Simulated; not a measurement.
Basis-set extrapolation for `CN([SiH3])[SiH2]O` (PBE0-D4/def2-TZVP geometry, frozen core, the Gaussian-basis code of the program). Multiplicity 1, RHF reference.

|  | def2-TZVPP | def2-QZVPP |
| --- | --- | --- |
| HF | -750.473999 | -750.501468 |
| MP2 correlation | -0.881681 | -0.946179 |
| CCSD(T) correlation | -0.969511 | not run |

Energies in hartree. Use E(X) = E(∞) + A·exp(−7.88·√X) for Hartree–Fock and E(X) = E(∞) + B·X^(−2.97) for correlation, with X = 3 and 4, and add CCSD(T) minus MP2 of the smaller set to the MP2 limit.

Question: What is the CCSD(T) energy at the basis-set limit?

Answer: HF limit: -750.501468 + (-0.027469) × 0.13774 = -750.50525. MP2 limit: -0.946179 + (-0.064498) × 0.74074 = -0.99396. Higher-order term: -0.969511 − (-0.881681) = -0.08783. Total: -751.58704 hartree, 376.8 kJ/mol below CCSD(T)/def2-TZVPP.

Wall times of runs on this molecule (14 atoms): PBE0-D4/def2-TZVPP single point, 4.4 s; CCSD(T)/def2-TZVPP single point, 16 min. They ran on 4 threads of Arm Neoverse V1. The hosts were shared with other jobs. The program was a development build.
